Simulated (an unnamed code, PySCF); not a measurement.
bifluoride (F2H), SMILES F.[F-] (of its parts, which are bonded in the computed structure), charge -1, multiplicity 1. Atoms are numbered in the order given.

```xyz
3

F      0.0000     0.0000     1.1504
H      0.0000     0.0000     0.0000
F      0.0000     0.0000    -1.1504
```
Charge -1, spin multiplicity 1.

The structure is a stationary point at B3LYP-D3(BJ)/def2-TZVPD.

Estimates of the vertical detachment energy (IE) of the anion in eV. Rows of orbital energies are one-electron estimates, which approximate functionals can put far too low.

| level | IE |
|---|---|
| −ε(HOMO), −ε(LUMO), CAM-B3LYP/def2-TZVPD (PySCF) | 4.58 |
| −ε(HOMO), −ε(LUMO), ωB97X/def2-TZVPD (PySCF) | [?] |
| −ε(HOMO), −ε(LUMO), PBE/def2-TZVPD (PySCF) | 1.01 |
| EOM-CCSD/aug-cc-pVDZ (PySCF) | 6.04 |
| ADC(2)/aug-cc-pVDZ (PySCF) | 4.53 |
| ΔSCF, PBE0/def2-TZVPD (unnamed code), final states of multiplicity 2 | 5.84 |
| ΔSCF, PBE/def2-TZVPD (unnamed code), final states of multiplicity 2 | 5.41 |

### Question
Complete the blanks. (An estimate is asked for; the answer gives what the named calculation found.)

### Answer

- −ε(HOMO), −ε(LUMO), ωB97X/def2-TZVPD (PySCF), IE: 5.51

### Question
What vertical singlet–triplet gap does ΔSCF give with PBE0/def2-TZVPD (unnamed code) and with PBE/def2-TZVPD (unnamed code)? (The exact figures need the calculation; the answer reports its results.)

### Answer
7.90 and 7.39 eV (triplet above singlet where positive).

Computed lowest 1s main lines (those of the lightest heavy element) from CVS-ADC(2)-x/aug-cc-pVDZ (PySCF, non-relativistic), with pole strengths:
685.2 eV (1.59), 685.2 eV (1.59).

### Question
Beyond the first one, list the lowest photoelectron lines from ADC(2)/aug-cc-pVDZ in PySCF with their pole strengths (two spins summed). (Estimate from the structure and the level; the computed values follow.)

### Answer
4.57 eV (1.73), 4.57 eV (1.73), 5.29 eV (1.74), 5.29 eV (1.74), 9.22 eV (1.73).
